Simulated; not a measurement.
Species: the protactinium ion Pa3+. Configuration: [Rn] 5f2. Method: scalar-relativistic Kohn-Sham, TASK exchange with Perdew-Wang LDA correlation, spin-unpolarised, spherical densities, finite nucleus; meta-GGA in the generalised Kohn-Sham scheme; Fermi nuclear charge, rms radius 5.6995 fm; computed with a radial shooting solver on a logarithmic mesh with Libxc functionals.

X-ray form factor f0, the Fourier transform of the density (f0(0) = 88):

sin(theta)/lambda (1/angstrom),f0 (electrons)
0.05,87.062
0.1,84.448
0.15,80.672
0.2,76.341
0.25,71.960
0.3,67.834
0.4,60.699
0.5,54.795
0.6,49.693
0.8,41.284
1,34.880
1.25,28.716
1.5,23.835
2,17.318

Timing: the run behind this took 0.17 s of wall time on one thread (processor not recorded).
